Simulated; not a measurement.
The numbers below are computed, except where a source is named.
Species: the einsteinium ion Es2+. Configuration: [Hg] 5f11 6p5.75 7s0.25 (fractional occupations, a model configuration).

Code: a radial shooting solver on a logarithmic mesh with Libxc functionals. Model: scalar-relativistic Kohn-Sham, PBEsol, spin-unpolarised, spherical densities, finite nucleus; Fermi nuclear charge, rms radius 5.85 fm (estimated from 0.836 A^(1/3) + 0.57 fm).

Energy parts (eV):
| part | energy |
|---|---|
| total | -919357.13 |
| kinetic | 1117046.87 |
| electron-nucleus | -2359213.15 |
| Hartree | 337282.76 |
| exchange-correlation | -14473.61 |

Orbitals (lengths in bohr, moments of r in powers of bohr; <r^-3> diverges for s and p1/2; r(max) is where P^2 peaks):
| orbital | occ. | eigenvalue (eV) | <r^2> | r(max) | <r^-3> | <r> |
|---|---|---|---|---|---|---|
| 1s | 2 | -138959.6 | 0.0002115 | 0.007068 | - | 0.01220 |
| 2s | 2 | -26755.57 | 0.003127 | 0.04298 | - | 0.05116 |
| 2p | 6 | -21615.65 | 0.002917 | 0.03757 | 65300 | 0.04873 |
| 3s | 2 | -6921.606 | 0.02006 | 0.1223 | - | 0.1323 |
| 3p | 6 | -5518.473 | 0.02219 | 0.1270 | 16310 | 0.1382 |
| 3d | 10 | -4433.971 | 0.01861 | 0.1042 | 1685 | 0.1262 |
| 4s | 2 | -1846.698 | 0.09113 | 0.2713 | - | 0.2842 |
| 4p | 6 | -1389.653 | 0.1086 | 0.2936 | 4457 | 0.3094 |
| 4d | 10 | -976.7102 | 0.1175 | 0.2961 | 425.9 | 0.3198 |
| 4f | 14 | -556.2854 | 0.1117 | 0.2535 | 97.99 | 0.3101 |
| 5s | 2 | -433.9221 | 0.3732 | 0.5530 | - | 0.5779 |
| 5p | 6 | -287.6533 | 0.4814 | 0.6187 | 1143 | 0.6549 |
| 5d | 10 | -147.0628 | 0.6527 | 0.6907 | 91.33 | 0.7581 |
| 5f | 11 | -20.1560 | 1.594 | 0.8475 | 10.58 | 1.137 |
| 6s | 2 | -73.7115 | 1.819 | 1.163 | - | 1.275 |
| 6p | 5.75 | -40.0995 | 2.929 | 1.417 | 170.1 | 1.613 |
| 6d | 0 | -13.6553 | 7.924 | 2.095 | 5.665 | 2.615 |
| 7s | 0.25 | -15.8814 | 11.70 | 2.886 | - | 3.238 |
| 7p | 0 | -10.2665 | 20.58 | 3.870 | 20.86 | 4.296 |

The highest occupied level is 7s at -15.881 eV. The density falls to 0.001 e/bohr^3 at r = 3.70 bohr.

The calculation behind this took 0.27 s of wall time on one thread (processor not recorded).
